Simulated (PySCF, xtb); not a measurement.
C4H7FO, SMILES COC1(F)CC1. The values are those of a single conformer.

Harmonic wavenumbers (cm⁻¹) from GFN2-xTB in xtb at its own minimum, in rising order: 109, 159, 224, 324, 351, 461, 565, 734, 789, 871, 900, 992, 1015, 1049, 1065, 1097, 1126, 1139, 1145, 1192, 1365, 1395, 1402, 1459, 1469, 1476, 2942, 2965, 3041, 3096, 3104, 3111, 3129.

**Question.** What does B3LYP-D3(BJ)/def2-SVP (PySCF) give at its own minimum? (An estimate is asked for; the answer gives what the named calculation found.)

**Answer.** 119, 170, 247, 347, 367, 494, 577, 727, 767, 880, 910, 971, 1023, 1042, 1081, 1110, 1168, 1175, 1214, 1277, 1362, 1411, 1458, 1465, 1485, 1516, 3007, 3088, 3129, 3136, 3147, 3229, 3240. Paired by order, the mean absolute difference is 36 cm⁻¹ and the zero-point energies are 64.7 and 66.2 kcal/mol.
